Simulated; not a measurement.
The numbers below are computed, except where a source is named.
Dispersion coefficients C6 (hartree bohr^6) between ground-configuration atoms and ions, from the Casimir-Polder integral (3/pi) of alpha_A(iw) alpha_B(iw). Level of theory: non-relativistic Kohn-Sham, LB94 model potential, spin-polarised, spherical densities, point nucleus; open shells are filled with parallel spins first (spin-orbit coupling, left out, can overturn this in heavy ions) (a radial shooting solver on a logarithmic mesh with Libxc functionals). Response by self-consistent Sternheimer equations with the Hartree and adiabatic LDA kernel. For heavy and open-shell atoms this level of theory can miss by tens of per cent.

| C6 | P | Md | Co+ | Pm+ | Ir |
|---|---|---|---|---|---|
| P | 205.4 |  |  |  |  |
| Md | 650.3 | 2556 |  |  |  |
| Co+ | 66.46 | 194.0 | 24.55 |  |  |
| Pm+ | 364.5 | 1369 | 112.7 | 740.8 |  |
| Ir | 335.0 | 1127 | 108.2 | 624.4 | 557.5 |

Static polarisabilities (bohr^3): P ([Ne] 3s2 3p3) 27.55, Md ([Rn] 5f13 7s2) 166.1, Co+ ([Ar] 3d8) 7.100, Pm+ ([Xe] 4f5 6s1) 83.59, Ir ([Xe] 4f14 5d7 6s2) 53.87. The combination rule 2 Ca Cb / ((alpha_b/alpha_a) Ca + (alpha_a/alpha_b) Cb) gives 68.05 for Co+-P, against 66.46 from the integral.

Cost: 5 timed runs behind this needed 0.47 to 2.7 s of wall time each (median 1.7 s), on one thread (processor not recorded).
